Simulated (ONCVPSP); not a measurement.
Es: ONCV pseudisation with PBE, scalar-relativistic reference atom.

ONCVPSP 4.0.1 was run on this input:

```
# ATOM AND REFERENCE CONFIGURATION
# atsym  z   nc   nv     iexc    psfile
  Es 99.00   13    4        4      upf
#
#   n    l    f
    1    0    2.00
    2    0    2.00
    2    1    6.00
    3    0    2.00
    3    1    6.00
    3    2   10.00
    4    0    2.00
    4    1    6.00
    4    2   10.00
    4    3   14.00
    5    0    2.00
    5    1    6.00
    5    2   10.00
    5    3   11.00
    6    0    2.00
    6    1    6.00
    7    0    2.00
#
# PSEUDOPOTENTIAL AND OPTIMIZATION
# lmax
    3
#
#   l,   rc,      ep,       ncon, nbas, qcut
    0    2.25    0.00    5    9    4.40
    1    2.25    0.00    3    7    5.10
    2    1.70    0.02    4    8    5.50
    3    1.30    0.00    4    9   14.80
#
# LOCAL POTENTIAL
# lloc, lpopt,  rc(5),   dvloc0
    4    3    1.05    4.00
#
# VANDERBILT-KLEINMAN-BYLANDER PROJECTORs
# l, nproj, debl
    0    2    3.60
    1    2    1.70
    2    2    0.70
    3    2    2.60
#
# MODEL CORE CHARGE
# icmod, fcfact, rcfact
    0    0.00    0.00
#
# LOG DERIVATIVE ANALYSIS
# epsh1, epsh2, depsh
   -4.00    5.00    0.02
#
# OUTPUT GRID
# rlmax, drl
    6.00    0.01
#
# TEST CONFIGURATIONS
# ncnf
    4
# nvcnf
#   n    l    f
    4
    5    3   11.00
    6    0    2.00
    6    1    6.00
    7    0    1.00
#
    4
    5    3   11.00
    6    0    2.00
    6    1    6.00
    7    0    0.00
#
    4
    5    3   10.00
    6    0    2.00
    6    1    6.00
    7    0    0.00
#
    4
    5    3   11.00
    6    0    1.00
    6    1    6.00
    7    0    2.00
#
```

Command:

```bash
oncvpsp.x < Es.dat > Es.out
```

Output (shortened: citation, most of the input echo, consistency checks and plot data are left out):

```
ONCVPSP  (Optimized Norm-Conservinng Vanderbilt PSeudopotential)
scalar-relativistic version 4.0.1

#   n    l    f        energy (Ha)
    1    0    2.00    -5.1219736E+03
    2    0    2.00    -9.8559135E+02
    2    1    6.00    -7.9381613E+02
    3    0    2.00    -2.5450536E+02
    3    1    6.00    -2.0223423E+02
    3    2   10.00    -1.6236223E+02
    4    0    2.00    -6.7505962E+01
    4    1    6.00    -5.0510092E+01
    4    2   10.00    -3.5322650E+01
    4    3   14.00    -1.9865053E+01
    5    0    2.00    -1.5421928E+01
    5    1    6.00    -9.9998670E+00
    5    2   10.00    -4.8314871E+00
    5    3   11.00    -1.6644394E-01
    6    0    2.00    -2.1375039E+00
    6    1    6.00    -9.0136860E-01
    7    0    2.00    -1.4731087E-01

Reference configufation results
  iterations    36
  all-electron total energy (Ha)   -3.38310237D+04

Begin loop to  construct optimized pseudo wave functions
and semi-local pseudopoentials for all angular momenta

Calculating optimized projector #   1

 for l=   0

    Fraction of norm inside rc  0.978418
    Optimizing pswf for qcut=   4.39 a_B^-1,  ecut=   9.66 Ha
    Residual kinetic energy error=  6.19D-04 Ha

    Energy error per electron        Cutoff
         Ha          eV             Ha
         0.01000     0.27211        4.20
         0.00100     0.02721        9.05
         0.00010     0.00272       37.85
         0.00001     0.00027       46.32

Calculating optimized projector #   2

 for l=   0

    Fraction of norm inside rc  0.084542
    Optimizing pswf for qcut=   4.39 a_B^-1,  ecut=   9.66 Ha
    Residual kinetic energy error=  4.08D-04 Ha

    Energy error per electron        Cutoff
         Ha          eV             Ha
         0.01000     0.27211        2.77
         0.00100     0.02721        8.34
         0.00010     0.00272       17.78
         0.00001     0.00027       49.99

   Wellstate for l =  1  n =  8
     eigenvalue =   0.7986
     asymptotic potential =   1.2986
     half-point radius =  5.7028

Calculating optimized projector #   1

 for l=   1

    Fraction of norm inside rc  0.868574
    Optimizing pswf for qcut=   5.10 a_B^-1,  ecut=  13.00 Ha
    Residual kinetic energy error=  6.36D-06 Ha

    Energy error per electron        Cutoff
         Ha          eV             Ha
         0.01000     0.27211        4.72
         0.00100     0.02721        6.06
         0.00010     0.00272        8.16
         0.00001     0.00027       12.27

Calculating optimized projector #   2

 for l=   1

    Fraction of norm inside rc  0.082154
    Optimizing pswf for qcut=   5.10 a_B^-1,  ecut=  13.00 Ha
    Residual kinetic energy error=  2.22D-05 Ha

    Energy error per electron        Cutoff
         Ha          eV             Ha
         0.01000     0.27211        4.30
         0.00100     0.02721        5.85
         0.00010     0.00272       10.95
         0.00001     0.00027       18.13

WARNING wellstate: moderately localized bound state found for n= 6 l=  2
WARNING scattering state with energy  0.05000000
WARNING will be used for the first projector

   Wellstate for l =  2  n =  6
     eigenvalue =   0.0500
     asymptotic potential =   0.5500
     half-point radius =  4.7860

   Wellstate for l =  2  n =  7
     eigenvalue =   0.7500
     asymptotic potential =   1.2500
     half-point radius =  4.7701

Calculating optimized projector #   1

 for l=   2

    Fraction of norm inside rc  0.161134
    Optimizing pswf for qcut=   5.50 a_B^-1,  ecut=  15.13 Ha
    Residual kinetic energy error=  5.61D-05 Ha

    Energy error per electron        Cutoff
         Ha          eV             Ha
         0.01000     0.27211        4.56
         0.00100     0.02721        6.16
         0.00010     0.00272       12.44
         0.00001     0.00027       74.79

Calculating optimized projector #   2

 for l=   2

    Fraction of norm inside rc  0.122703
    Optimizing pswf for qcut=   5.50 a_B^-1,  ecut=  15.13 Ha
    Residual kinetic energy error=  1.41D-03 Ha

    Energy error per electron        Cutoff
         Ha          eV             Ha
         0.01000     0.27211        5.00
         0.00100     0.02721       19.81
         0.00010     0.00272       90.93
         0.00001     0.00027      107.15

   Wellstate for l =  3  n =  7
     eigenvalue =   2.4336
     asymptotic potential =   2.9336
     half-point radius =  3.5917

Calculating optimized projector #   1

 for l=   3

    Fraction of norm inside rc  0.694080
    Optimizing pswf for qcut=  14.79 a_B^-1,  ecut= 109.35 Ha
    Residual kinetic energy error=  3.48D-07 Ha

    Energy error per electron        Cutoff
         Ha          eV             Ha
         0.01000     0.27211       61.98
         0.00100     0.02721       74.65
         0.00010     0.00272       85.24
         0.00001     0.00027       93.39

Calculating optimized projector #   2

 for l=   3

    Fraction of norm inside rc  0.057406
    Optimizing pswf for qcut=  14.79 a_B^-1,  ecut= 109.35 Ha
    Residual kinetic energy error=  2.60D-08 Ha

    Energy error per electron        Cutoff
         Ha          eV             Ha
         0.01000     0.27211       54.55
         0.00100     0.02721       69.45
         0.00010     0.00272       81.72
         0.00001     0.00027       91.56

Construct Vanderbilt / Kleinmman-Bylander projectors

B matrix Hermiticity error, ll=   0
   1   2    2.2038E-04

  Orthonormal projector coefficients  1.2351E+01  1.9183E+00

B matrix Hermiticity error, ll=   1
   1   2   -1.7258E-04

  Orthonormal projector coefficients  9.1144E+00  9.1959E-01

B matrix Hermiticity error, ll=   2
   1   2    4.7245E-05

  Orthonormal projector coefficients  1.8993E+01  3.7260E+00

B matrix Hermiticity error, ll=   3
   1   2   -5.1574E-04

  Orthonormal projector coefficients -9.9652E+00 -2.3502E+00

Pseudoatom total energy -144.471505

Diagnostic tests using Vanderbilt-Kleinman-Bylander pseudopotentials
  1 or more projectors used as specified by nproj input data

   l    rcore       rmatch      e in        delta e   norm test  slope test

   0   2.2591386   2.3277309  -2.1375039  -0.0000003   1.0001243   1.0001099
   0   2.2591386   2.3277309  -0.1473109   0.0000012   1.0000178   1.0000115

   1   2.2591386   2.3277309  -0.9013686   0.0000138   1.0001165   1.0001340
   1   2.2591386   2.3277309   0.7986314   0.0000468   1.0002601   1.0002601

   2   1.7054452   1.7572263   0.0500000   0.0000171   1.0001925   1.0001925
   2   1.7054452   1.7572263   0.7500000   0.0000227   1.0002508   1.0002508

   3   1.3029527   1.3425132  -0.1664439  -0.0000072   1.0002496   1.0002135
   3   1.3029527   1.3425132   2.4335560  -0.0000229   1.0006773   1.0006773

 Testing for bound ghosts
   n   l    E NL Schr. Eq   E Basis Diag.   E Cutoff

   1   0       -2.137504       -2.137489     68.93
       0                       -1.075343     68.93  WARNING - GHOST(-)
   2   0       -0.147310       -0.127087     68.93

   2   1       -0.901355       -0.901344     43.81

   3   2       -0.022993        0.043914    117.64

   4   3       -0.166451       -0.161753    290.74

 Testing for highly-localized positive-energy ghosts
       l    <radius>/rc     E Basis Diag.   E Cutoff

       1        0.659064        2.459227     43.81  WARNING - GHOST(+)

       2        0.974631        3.467401    117.64  WARNING - GHOST(+)

Test configuration 0

   n   l     f        eae           eps        diff
   1   0  2.0000-5121.97361717
   2   0  2.0000 -985.59135241
   2   1  6.0000 -793.81612780
   3   0  2.0000 -254.50536421
   3   1  6.0000 -202.23423365
   3   2 10.0000 -162.36223196
   4   0  2.0000  -67.50596161
   4   1  6.0000  -50.51009204
   4   2 10.0000  -35.32264959
   4   3 14.0000  -19.86505281
   5   0  2.0000  -15.42192796
   5   1  6.0000   -9.99986697
   5   2 10.0000   -4.83148706
   5   3 11.0000   -0.16644394   -0.16645111   -7.17D-06
   6   0  2.0000   -2.13750386   -2.13750419   -3.22D-07
   6   1  6.0000   -0.90136860   -0.90135477    1.38D-05
   7   0  2.0000   -0.14731087   -0.14730971    1.16D-06

    Total energies and differences
      AE_ref= -3.38310237D+04  AE_tst= -3.38310237D+04  dif=  0.00D+00
      PS_ref= -1.44471505D+02  PS_tst= -1.44471505D+02  dif= -1.08D-12
      PSP excitation error=  1.08D-12

Test configuration 1

   n   l     f        eae           eps        diff
   1   0  2.0000-5122.22116131
   2   0  2.0000 -985.83797903
   2   1  6.0000 -794.06276565
   3   0  2.0000 -254.75119408
   3   1  6.0000 -202.48005763
   3   2 10.0000 -162.60807591
   4   0  2.0000  -67.75191116
   4   1  6.0000  -50.75606012
   4   2 10.0000  -35.56860915
   4   3 14.0000  -20.11092834
   5   0  2.0000  -15.66798689
   5   1  6.0000  -10.24613026
   5   2 10.0000   -5.07811278
   5   3 11.0000   -0.41365368   -0.41390891   -2.55D-04
   6   0  2.0000   -2.38642597   -2.38609318    3.33D-04
   6   1  6.0000   -1.14971590   -1.14941342    3.02D-04
   7   0  1.0000   -0.34764370   -0.34760923    3.45D-05

    Total energies and differences
      AE_ref= -3.38310237D+04  AE_tst= -3.38307789D+04  dif=  2.45D-01
      PS_ref= -1.44471505D+02  PS_tst= -1.44226438D+02  dif=  2.45D-01
      PSP excitation error= -1.74D-04

Test configuration 2

   n   l     f        eae           eps        diff
   1   0  2.0000-5122.50818889
   2   0  2.0000 -986.12352127
   2   1  6.0000 -794.34831960
   3   0  2.0000 -255.03548598
   3   1  6.0000 -202.76433851
   3   2 10.0000 -162.89238817
   4   0  2.0000  -68.03637061
   4   1  6.0000  -51.04054202
   4   2 10.0000  -35.85307439
   4   3 14.0000  -20.39526464
   5   0  2.0000  -15.95254593
   5   1  6.0000  -10.53096650
   5   2 10.0000   -5.36342455
   5   3 11.0000   -0.69914656   -0.69976614   -6.20D-04
   6   0  2.0000   -2.67433431   -2.67354713    7.87D-04
   6   1  6.0000   -1.43517667   -1.43438266    7.94D-04

    Total energies and differences
      AE_ref= -3.38310237D+04  AE_tst= -3.38303202D+04  dif=  7.04D-01
      PS_ref= -1.44471505D+02  PS_tst= -1.43767576D+02  dif=  7.04D-01
      PSP excitation error= -4.29D-04

Test configuration 3

   n   l     f        eae           eps        diff
   1   0  2.0000-5123.08986087
   2   0  2.0000 -986.71412263
   2   1  6.0000 -794.93854623
   3   0  2.0000 -255.63530419
   3   1  6.0000 -203.36417527
   3   2 10.0000 -163.49198236
   4   0  2.0000  -68.63464981
   4   1  6.0000  -51.63843888
   4   2 10.0000  -36.45097380
   4   3 14.0000  -20.99417731
   5   0  2.0000  -16.54781622
   5   1  6.0000  -11.12250480
   5   2 10.0000   -5.94749889
   5   3 10.0000   -1.24461561   -1.24251097    2.10D-03
   6   0  2.0000   -3.20305734   -3.20918696   -6.13D-03
   6   1  6.0000   -1.92028736   -1.92185796   -1.57D-03

    Total energies and differences
      AE_ref= -3.38310237D+04  AE_tst= -3.38293520D+04  dif=  1.67D+00
      PS_ref= -1.44471505D+02  PS_tst= -1.42801585D+02  dif=  1.67D+00
      PSP excitation error=  1.85D-03

Test configuration 4

   n   l     f        eae           eps        diff
   1   0  2.0000-5122.45037777
   2   0  2.0000 -986.05413492
   2   1  6.0000 -794.27902654
   3   0  2.0000 -254.95743814
   3   1  6.0000 -202.68623802
   3   2 10.0000 -162.81439916
   4   0  2.0000  -67.95981905
   4   1  6.0000  -50.96415828
   4   2 10.0000  -35.77654171
   4   3 14.0000  -20.31781243
   5   0  2.0000  -15.87620761
   5   1  6.0000  -10.45587815
   5   2 10.0000   -5.28829173
   5   3 11.0000   -0.60583445   -0.61271518   -6.88D-03
   6   0  1.0000   -2.57390689   -2.57854276   -4.64D-03
   6   1  6.0000   -1.30641899   -1.30663739   -2.18D-04
   7   0  2.0000   -0.40241386   -0.40235058    6.33D-05

    Total energies and differences
      AE_ref= -3.38310237D+04  AE_tst= -3.38286770D+04  dif=  2.35D+00
      PS_ref= -1.44471505D+02  PS_tst= -1.42119790D+02  dif=  2.35D+00
      PSP excitation error= -4.98D-03
```

Note: ghosts flagged at negative energy: s at -29.3 eV; GHOST(+) flagged for p at 66.9 eV, d at 94.4 eV. A true bound ghost makes a file unfit for plane-wave use.

The run took about 7.6 s on one core of a shared server CPU.
